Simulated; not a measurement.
**Nudged elastic band run: CH₇BFN**

Input:

```yaml
crystal:
  periodic: [false, false, false]
  atoms:
    - { symbol: B, position_ang: [-0.03516, 0.478914, 0.07599] }
    - { symbol: "N", position_ang: [0.059978, 0.383644, 1.471598] }
    - { symbol: H, position_ang: [-0.72171, 0.138189, 2.064372] }
    - { symbol: H, position_ang: [0.91792, 0.581506, 1.974214] }
    - { symbol: F, position_ang: [1.081826, 0.836595, -0.59263] }
    - { symbol: C, position_ang: [-1.344463, 0.172665, -0.741847] }
    - { symbol: H, position_ang: [-1.17572, -0.695576, -1.402554] }
    - { symbol: H, position_ang: [-2.222227, -0.045238, -0.114756] }
    - { symbol: H, position_ang: [-1.593138, 1.019715, -1.40323] }
    - { symbol: H, position_ang: [0.100488, -3.071922, 1.436254] }
    - { symbol: H, position_ang: [0.141605, -2.31229, 1.407291] }
basis:
  gaussian: { orbitals: def2-SVP }
hamiltonian:
  xc: b3lyp
  dispersion: d4
neb:
  order_check: false
  images: 7
  f_tol: 0.05
  max_iterations: 60
  final_atoms:
    - { symbol: B, position_ang: [0.04102717, -0.56554742, -0.0244395] }
    - { symbol: "N", position_ang: [-0.00384189, -0.34531816, 1.64829434] }
    - { symbol: H, position_ang: [-0.79808092, -0.82725645, 2.07460052] }
    - { symbol: H, position_ang: [-0.07117883, 0.6519243, 1.87196102] }
    - { symbol: F, position_ang: [1.22829885, 0.09683015, -0.36583604] }
    - { symbol: C, position_ang: [-1.28961569, 0.11334938, -0.61154627] }
    - { symbol: H, position_ang: [-2.22236037, -0.35342496, -0.24492471] }
    - { symbol: H, position_ang: [-1.34755242, 1.19776687, -0.3949102] }
    - { symbol: H, position_ang: [-1.3036413, 0.01275406, -1.71027993] }
    - { symbol: H, position_ang: [0.11910761, -1.78964486, -0.13495825] }
    - { symbol: H, position_ang: [0.8572368, -0.7052309, 2.06674103] }
  initial_path:
    images:
      - { positions_ang: [[-0.03516, 0.478914, 0.07599], [0.059978, 0.383644, 1.471598], [-0.72171, 0.138189, 2.064372], [0.91792, 0.581506, 1.974214], [1.081826, 0.836595, -0.59263], [-1.344463, 0.172665, -0.741847], [-1.17572, -0.695576, -1.402554], [-2.222227, -0.045238, -0.114756], [-1.593138, 1.019715, -1.40323], [0.100488, -3.071922, 1.436254], [0.141605, -2.31229, 1.407291]] }
      - { positions_ang: [[-0.0308869, 0.37554721, 0.06339583], [0.04116862, 0.25914569, 1.58296977], [-0.75872402, -0.02051028, 2.15188082], [0.89864342, 0.47803009, 2.09941176], [1.09164793, 0.67985964, -0.60080899], [-1.35866783, 0.14001283, -0.75092615], [-1.35503624, -0.75758892, -1.21213938], [-2.18330753, 0.17693036, -0.18462273], [-1.49619234, 0.81731056, -1.51684676], [0.1738857, -2.6353572, 1.16836203], [0.18686818, -2.02717799, 1.37402579]] }
      - { positions_ang: [[-0.0266138, 0.27218042, 0.05080166], [0.02235925, 0.13464739, 1.69434155], [-0.79573803, -0.17920956, 2.23938964], [0.87936684, 0.37455419, 2.22460953], [1.10146985, 0.52312428, -0.60898798], [-1.37287265, 0.10736066, -0.76000529], [-1.53435247, -0.81960184, -1.02172477], [-2.14438806, 0.39909872, -0.25448946], [-1.39924668, 0.61490612, -1.63046352], [0.2472834, -2.1987924, 0.90047005], [0.23213135, -1.74206598, 1.34076059]] }
      - { positions_ang: [[-0.0223407, 0.16881363, 0.03820749], [0.00354987, 0.01014908, 1.80571332], [-0.83275205, -0.33790884, 2.32689847], [0.86009026, 0.27107828, 2.34980729], [1.11129178, 0.36638892, -0.61716698], [-1.38707748, 0.07470848, -0.76908444], [-1.71366871, -0.88161476, -0.83131015], [-2.10546859, 0.62126708, -0.32435618], [-1.30230102, 0.41250168, -1.74408029], [0.3206811, -1.7622276, 0.63257808], [0.27739453, -1.45695397, 1.30749538]] }
      - { positions_ang: [[-0.01806759, 0.06544684, 0.02561332], [-0.0152595, -0.11434923, 1.9170851], [-0.86976607, -0.49660812, 2.41440729], [0.84081368, 0.16760238, 2.47500506], [1.12111371, 0.20965356, -0.62534597], [-1.4012823, 0.04205631, -0.77816359], [-1.89298495, -0.94362768, -0.64089554], [-2.06654912, 0.84343544, -0.39422291], [-1.20535537, 0.21009724, -1.85769705], [0.3940788, -1.3256628, 0.36468611], [0.32265771, -1.17184196, 1.27423018]] }
      - { positions_ang: [[-0.0032939, -0.09230172, 0.01310011], [-0.0124051, -0.17209146, 1.84988741], [-0.85184478, -0.5792702, 2.3294556], [0.61281555, 0.28868286, 2.32424405], [1.14790999, 0.18144771, -0.56046849], [-1.37336565, 0.05987958, -0.73650926], [-1.9753288, -0.796077, -0.54190283], [-1.88679995, 0.93201829, -0.39439473], [-1.22992685, 0.16076145, -1.82084277], [0.32533601, -1.44165831, 0.23977502], [0.45630248, -1.05518919, 1.47235789]] }
      - { positions_ang: [[0.01147979, -0.25005029, 0.00058691], [-0.0095507, -0.22983369, 1.78268972], [-0.83392349, -0.66193228, 2.2445039], [0.38481743, 0.40976334, 2.17348304], [1.17470628, 0.15324186, -0.495591], [-1.345449, 0.07770284, -0.69485493], [-2.05767266, -0.64852632, -0.44291012], [-1.70705077, 1.02060115, -0.39456656], [-1.25449833, 0.11142565, -1.78398849], [0.25659321, -1.55765383, 0.11486393], [0.58994726, -0.93853643, 1.67048561]] }
      - { positions_ang: [[0.02625348, -0.40779886, -0.0119263], [-0.00669629, -0.28757592, 1.71549203], [-0.81600221, -0.74459437, 2.15955221], [0.1568193, 0.53084382, 2.02272203], [1.20150256, 0.12503601, -0.43071352], [-1.31753235, 0.09552611, -0.6532006], [-2.14001652, -0.50097564, -0.34391742], [-1.52730159, 1.10918401, -0.39473838], [-1.27906982, 0.06208985, -1.74713421], [0.18785041, -1.67364935, -0.01004716], [0.72359203, -0.82188366, 1.86861332]] }
      - { positions_ang: [[0.04102717, -0.56554742, -0.0244395], [-0.00384189, -0.34531816, 1.64829434], [-0.79808092, -0.82725645, 2.07460052], [-0.07117883, 0.6519243, 1.87196102], [1.22829885, 0.09683015, -0.36583604], [-1.28961569, 0.11334938, -0.61154627], [-2.22236037, -0.35342496, -0.24492471], [-1.34755242, 1.19776687, -0.3949102], [-1.3036413, 0.01275406, -1.71027993], [0.11910761, -1.78964486, -0.13495825], [0.8572368, -0.7052309, 2.06674103]] }
```

Launched with:

```bash
$ dft run input.yaml --threads 2 --pin off --max-ram 3072MiB --backend cpu --events-out ev --progress --plain --runs-dir out
```

Output, in part (warnings, iteration lines, the closing report on the highest movable image, with atoms numbered from 0):

```
NEB end point (image 0): max|allowed force component| = 2.016e-2 eV/Å (the criterion of neb.relax_end_points is 1.000e-2)
NEB end point (image 8): max|allowed force component| = 5.157e-3 eV/Å (the criterion of neb.relax_end_points is 1.000e-2)
NEB iter   1: max|band force component| = 1.041e1 eV/Å  barrier→ = 3.9795 eV  barrier← = 3.6110 eV  Δτ_max = 0.2000 Å  (227 SCF iters)
NEB iter   2: max|band force component| = 3.056e0 eV/Å  barrier→ = 2.8857 eV  barrier← = 2.5172 eV  Δτ_max = 0.2000 Å  (208 SCF iters)
NEB iter   3: max|band force component| = 5.627e0 eV/Å  barrier→ = 2.6959 eV  barrier← = 2.3274 eV  Δτ_max = 0.1016 Å  (205 SCF iters)
NEB iter   4: max|band force component| = 1.554e0 eV/Å  barrier→ = 2.2576 eV  barrier← = 1.8891 eV  Δτ_max = 0.2000 Å  (194 SCF iters)
NEB iter   5: max|band force component| = 1.873e0 eV/Å  barrier→ = 1.9283 eV  barrier← = 1.5598 eV  Δτ_max = 0.0998 Å  (199 SCF iters)
NEB iter   6: max|band force component| = 8.561e-1 eV/Å  barrier→ = 1.7168 eV  barrier← = 1.3484 eV  Δτ_max = 0.1451 Å  (203 SCF iters)
NEB iter   7: max|band force component| = 5.608e-1 eV/Å  barrier→ = 1.5354 eV  barrier← = 1.1670 eV  Δτ_max = 0.1698 Å  (195 SCF iters)
NEB iter   8: max|band force component| = 1.020e0 eV/Å  barrier→ = 1.1164 eV  barrier← = 0.7480 eV  Δτ_max = 0.0856 Å  (195 SCF iters)
NEB iter   9: max|band force component| = 6.255e-1 eV/Å  barrier→ = 1.0721 eV  barrier← = 0.7036 eV  Δτ_max = 0.0854 Å  (200 SCF iters)
NEB iter  10: max|band force component| = 1.445e0 eV/Å  barrier→ = 1.0517 eV  barrier← = 0.6832 eV  CI = image 5  Δτ_max = 0.0856 Å  (202 SCF iters)
NEB iter  11: max|band force component| = 2.268e0 eV/Å  barrier→ = 1.1697 eV  barrier← = 0.8012 eV  CI = image 5  Δτ_max = 0.1731 Å  (200 SCF iters)
NEB iter  12: max|band force component| = 2.057e0 eV/Å  barrier→ = 1.6531 eV  barrier← = 1.2847 eV  CI = image 5  Δτ_max = 0.2000 Å  (181 SCF iters)
NEB iter  13: max|band force component| = 1.957e0 eV/Å  barrier→ = 1.8709 eV  barrier← = 1.5024 eV  CI = image 5  Δτ_max = 0.1985 Å  (196 SCF iters)
NEB iter  14: max|band force component| = 8.324e-1 eV/Å  barrier→ = 1.9463 eV  barrier← = 1.5779 eV  CI = image 5  Δτ_max = 0.1991 Å  (192 SCF iters)
NEB iter  15: max|band force component| = 7.648e-1 eV/Å  barrier→ = 1.9170 eV  barrier← = 1.5486 eV  CI = image 5  Δτ_max = 0.1907 Å  (187 SCF iters)
NEB iter  16: max|band force component| = 7.385e-1 eV/Å  barrier→ = 1.9014 eV  barrier← = 1.5330 eV  CI = image 5  Δτ_max = 0.1126 Å  (191 SCF iters)
NEB iter  17: max|band force component| = 4.211e-1 eV/Å  barrier→ = 1.8969 eV  barrier← = 1.5285 eV  CI = image 5  Δτ_max = 0.1380 Å  (192 SCF iters)
NEB iter  18: max|band force component| = 2.628e-1 eV/Å  barrier→ = 1.8940 eV  barrier← = 1.5256 eV  CI = image 5  Δτ_max = 0.0999 Å  (183 SCF iters)
NEB iter  19: max|band force component| = 2.344e-1 eV/Å  barrier→ = 1.8927 eV  barrier← = 1.5242 eV  CI = image 5  Δτ_max = 0.1392 Å  (191 SCF iters)
NEB iter  20: max|band force component| = 3.033e-1 eV/Å  barrier→ = 1.8923 eV  barrier← = 1.5238 eV  CI = image 5  Δτ_max = 0.0341 Å  (185 SCF iters)
NEB iter  21: max|band force component| = 1.419e-1 eV/Å  barrier→ = 1.8921 eV  barrier← = 1.5237 eV  CI = image 5  Δτ_max = 0.0634 Å  (182 SCF iters)
NEB iter  22: max|band force component| = 8.695e-2 eV/Å  barrier→ = 1.8921 eV  barrier← = 1.5236 eV  CI = image 5  Δτ_max = 0.0697 Å  (189 SCF iters)
NEB iter  23: max|band force component| = 4.732e-1 eV/Å  barrier→ = 1.8921 eV  barrier← = 1.5236 eV  CI = image 5  Δτ_max = 0.0350 Å  (187 SCF iters)
NEB iter  24: max|band force component| = 6.588e-2 eV/Å  barrier→ = 1.8920 eV  barrier← = 1.5236 eV  CI = image 5  Δτ_max = 0.0236 Å  (187 SCF iters)
NEB iter  25: max|band force component| = 2.955e-2 eV/Å  barrier→ = 1.8920 eV  barrier← = 1.5236 eV  CI = image 5  Δτ_max = 0.0000 Å  (356 SCF iters)
Total energy: -6031.02381813 eV, -221.6360373415 hartree
Atom 0 at     0.040886    -0.139923     0.172469 Å, force    -0.000435     0.004465    -0.002544 eV/Å
Atom 1 at    -0.069829    -0.257627     1.740344 Å, force     0.000872    -0.005029    -0.001127 eV/Å
Atom 2 at    -0.962153    -0.058833     2.186632 Å, force    -0.000690     0.000236    -0.000287 eV/Å
Atom 3 at     0.716511     0.127064     2.259800 Å, force     0.000650     0.000572    -0.000040 eV/Å
Atom 4 at     1.103011     0.625187    -0.220317 Å, force    -0.001812    -0.000877     0.000528 eV/Å
Atom 5 at    -1.333723    -0.024571    -0.605420 Å, force     0.001611    -0.000960     0.000819 eV/Å
Atom 6 at    -2.083636    -0.761429    -0.273081 Å, force    -0.000098     0.000333     0.000035 eV/Å
Atom 7 at    -1.760104     0.983065    -0.446115 Å, force     0.000209     0.000623     0.000081 eV/Å
Atom 8 at    -1.193328    -0.154128    -1.690408 Å, force    -0.000258    -0.000083    -0.000163 eV/Å
Atom 9 at     0.483035    -1.522168     0.027266 Å, force     0.000862    -0.002477    -0.000596 eV/Å
Atom 10 at     0.268729    -1.330434     1.023531 Å, force    -0.000910     0.003195     0.003294 eV/Å
Dipole moment:    -0.240200    -0.087611     0.542805 e Å
```

It converged. The profile has 3 maxima (images 1, 5, 7) with wells between them (images 3, 6): this band takes more than one step, which may be the mechanism or a detour left from its start path. Neighbouring images differ by up to 1.8 eV, so the band resolves the path poorly. A vibrational analysis at the climbing image gives one clearly imaginary mode, 1427i cm⁻¹: a first-order saddle point. The orbitals stay closed-shell, which can raise the energy where a bond breaks towards radicals; this wasn't checked here.

Final band (atoms are numbered from 1 in the order of the input):

| image | path coordinate (Å) | energy (kcal/mol) | H10–H11 (Å) | B1–H10 (Å) | N2–H11 (Å) |
| --- | --- | --- | --- | --- | --- |
| 0 | 0.00 | 0.0 | 0.76 | 3.80 | 2.70 |
| 1 | 1.25 | 0.7 | 0.76 | 3.75 | 2.70 |
| 2 | 2.50 | 0.4 | 0.76 | 3.89 | 2.69 |
| 3 | 3.74 | 0.1 | 0.76 | 3.55 | 2.70 |
| 4 | 4.99 | 3.2 | 0.76 | 2.62 | 2.42 |
| 5 | 6.24 | 43.6 | 1.04 | 1.46 | 1.33 |
| 6 | 7.40 | 9.5 | 2.32 | 1.23 | 1.02 |
| 7 | 8.56 | 9.7 | 2.41 | 1.23 | 1.02 |
| 8 | 9.72 | 8.5 | 2.56 | 1.23 | 1.02 |

The run took 5.1 min on 2 threads of Intel(R) Xeon(R) Platinum 8488C (Sapphire Rapids), on a shared host, peak memory 0.19 GiB.
